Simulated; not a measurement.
A set of 12 reactions (substitution), with CCSD(T)/CBS values in kJ/mol:

```csv
reaction,ΔE
`BNC(=C)C` + `[SiH3]S` → `C=C(C)S[SiH3]` + `BN`,2.0
`NC(N)([SiH3])S` + NH₃ → `NC(N)(N)[SiH3]` + H₂S,17.3
`FCI` + `O=CO` → `O=COCI` + H–F,-16.0
`C=C([SiH3])C[SiH3]` + CH₃NH₂ → `C=C([SiH3])NC` + `C[SiH3]`,0.7
`COCOC=O` + `N[SiH](N)O` → `CN[SiH](N)O` + `O=COCO`,-13.0
`FC#C[SiH3]` + H₂Te → `FC#C[TeH]` + SiH₄,66.5
`C[NH][AlH][Cl]` + `CBBO` → `CBBOC` + `[NH2][AlH][Cl]`,6.4
`C[CH2][Ge][NH2]` + `[OH][GaH2]` → `C[O][GaH2]` + `[CH3][Ge][NH2]`,49.4
`C=C[Si](N)(O)F` + H–F → `C=CF` + `N[SiH](O)F`,84.2
`C[O][Ge]([OH])([SiH3])[Cl]` + `[SH][SnH2][Cl]` → `C[S][SnH2][Cl]` + `[OH][Ge]([OH])([SiH3])[Cl]`,-44.0
`C[SiH2][GeH2][OH]` + `O[Si](O)(O)O` → `CO[Si](O)(O)O` + `[OH][GeH2][SiH3]`,106.6
`OCCN[SiH3]` + `C=N` → `C=NCN[SiH3]` + CH₃OH,18.0
```

Computed with an electronic-structure code on PBE0-D4/def2-TZVP structures; ΔE is electronic, products minus reactants. CCSD(T)/CBS is the MP2 limit (def2-TZVPP, def2-QZVPP) plus CCSD(T) − MP2 in def2-TZVPP, frozen cores. This one scheme is used for every species. DFT in def2-TZVPP. B3LYP here is the variant with VWN-RPA as its local correlation; programs differ in this. def2 core potentials past Kr. For Ga, Ge, I, Sn, Te outer-core shells are correlated without core-valence functions, which leaves a few kJ/mol of doubt a bond. Scalar relativity is left out up to krypton. Each species was taken in one conformer, which may not be the lowest.

Task: Give the mean, mean absolute and largest difference (level minus CCSD(T)/CBS, kJ/mol) for: PBE-D4, r2SCAN-D4, PBE0-D4, B3LYP-D4, ωB97M-V, PBE0, B3LYP, HF/def2-TZVPP, CCSD/def2-TZVPP, CCSD(T)/def2-TZVPP, HF/def2-QZVPP, SCS-MP2/def2-QZVPP, HF/CBS(def2), CCSD/CBS(def2). (Estimate.)

Result: the program gave:
| level | mean | mean absolute | largest |
| --- | --- | --- | --- |
| PBE-D4 | -2.2 | 5.8 | -16.8 |
| r2SCAN-D4 | -1.0 | 6.2 | -16.9 |
| PBE0-D4 | -1.0 | 4.2 | 11.0 |
| B3LYP-D4 | -2.0 | 6.1 | -15.1 |
| ωB97M-V | -0.8 | 4.3 | -12.8 |
| PBE0 | -1.1 | 5.9 | -18.0 |
| B3LYP | -2.2 | 9.7 | -28.0 |
| HF/def2-TZVPP | -0.9 | 12.0 | -26.5 |
| CCSD/def2-TZVPP | 0.0 | 3.6 | -7.4 |
| CCSD(T)/def2-TZVPP | -0.4 | 2.3 | 6.0 |
| HF/def2-QZVPP | -1.1 | 12.1 | -26.9 |
| SCS-MP2/def2-QZVPP | -0.6 | 1.5 | -3.1 |
| HF/CBS(def2) | -1.2 | 12.2 | -27.0 |
| CCSD/CBS(def2) | 0.4 | 1.6 | 3.3 |

The largest T1 diagnostic in the set is 0.016, for `O=CO` (customary mark 0.02).

CCSD(T)/CBS is a level of theory with its own doubt, and the functionals carry their triple-zeta basis error, so these figures describe this set and don't rank the functionals.

Wall-clock times of runs on species here (2 to 15 atoms): PBE0-D4/def2-TZVPP single point (47 runs), 0.15 to 11 s each on 2 to 4 threads, plus one NVIDIA H100 GPU for one of the runs; r2SCAN-D4/def2-TZVPP single point (47 runs), 0.45 to 13 s each on 2 to 4 threads, plus one NVIDIA H100 GPU for one of the runs; MP2/def2-QZVPP single point (33 runs), 3.4 to 60 s each on 2 to 4 threads, plus one NVIDIA H100 GPU for 2 of the runs; PBE0-D4/def2-TZVP vibrational analysis (39 runs), 1.2 s to 5.9 min each on 2 to 4 threads. They ran on various AMD EPYC, Arm Neoverse and Intel Xeon processors (where recorded). Some hosts and some GPUs were shared, and the program was a development build.
